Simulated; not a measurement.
Consider the redistribution: `CC(C)[O][AlH][O]C(C)C` + `FBS` → `CC(C)[O][AlH][F]` + `CC(C)OBS`.

Isolated molecules relaxed with PBE0-D4/def2-TZVP; ΔE leaves out vibrations. CCSD(T)/CBS adds triple-zeta CCSD(T) − MP2 to the extrapolated MP2 energy (def2 sets, frozen cores). This one scheme is used for every species. DFT in def2-TZVPP. B3LYP here is the variant with VWN-RPA as its local correlation; programs differ in this. One conformer a species, not always the lowest.

```
             level  ΔE (kcal/mol)  difference from CCSD(T)/CBS
         r2SCAN-D4          -12.5                          0.9
           PBE0-D4          -12.5                          0.9
          B3LYP-D4          -12.2                          1.2
           ωB97M-V          -12.5                          0.9
            B2PLYP          -13.2                          0.2
               PBE          -13.3                          0.1
              PBE0          -13.3                          0.1
    MP2/def2-TZVPP          -13.2                          0.2
SCS-MP2/def2-TZVPP          -13.0                          0.4
SCS-MP2/def2-QZVPP          -13.6                         -0.2
       CCSD(T)/CBS          -13.4                            0
```

Largest T1 diagnostic among the species: 0.014.

The D4 term adds +1.2 kcal/mol with B3LYP and +0.8 kcal/mol with PBE0; it sums over pairs of atoms, weighted by their polarisabilities, and B3LYP, whose exchange is more repulsive, gets the larger term.

CCSD(T)/CBS has its own doubt, a few kJ/mol and more with outer-core shells, so smaller differences from it don't rank the levels.

Wall times of runs on species here (5 to 24 atoms): B97M-V/def2-TZVPP single point (3 runs), 1.7 to 8 s each on 2 to 4 threads, plus one NVIDIA H100 GPU for 2 of the runs; CCSD(T)/def2-QZVPP single point, 3.1 min on 2 threads. The processor was AMD EPYC 7R13 (where recorded). Some hosts and some GPUs were shared with other jobs. The program was a development build.
